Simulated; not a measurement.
Values are calculated unless marked as measured or tabulated.
The nuclear charge of neutral roentgenium is varied continuously with 111 electrons held in [Rn] 5f14 6d10 7s1 (a fixed model configuration). Level of theory: scalar-relativistic Kohn-Sham, PBE, spin-polarised, spherical densities, point nucleus; open shells are filled with parallel spins first (spin-orbit coupling, left out, can overturn this in heavy ions) (a radial shooting solver on a logarithmic mesh with Libxc functionals). By the Hellmann-Feynman theorem dE/dZ = E(electron-nucleus)/Z, the electronic potential at the nucleus. The scalar-relativistic energy here is not variational (the density holds large components alone), so the two differ by a part that grows with Z.

Z       E (hartree)  E(electron-nucleus)/Z (hartree)  HOMO  e(HOMO) (eV)  <r> HOMO (bohr)
110.75  -45641.3145                         -1103.02    6d        -3.779            1.905
111     -45924.0487                         -1108.50    6d        -6.119            1.855
111.25  -46208.2381                         -1114.01    6d        -8.616            1.810
111.5   -46493.8939                         -1119.57    6d       -11.255            1.770
111.75  -46781.0279                         -1125.17    6d       -14.026            1.733
112     -47069.6523                         -1130.81    6d       -16.919            1.699

The central difference of E at Z = 111 is -1133.847 hartree, to compare with the third column; the second derivative is -23.3 hartree.

Timing: 6 timed runs behind this took 0.3 to 0.32 s of wall time each (median 0.31 s), on one thread (processor not recorded).
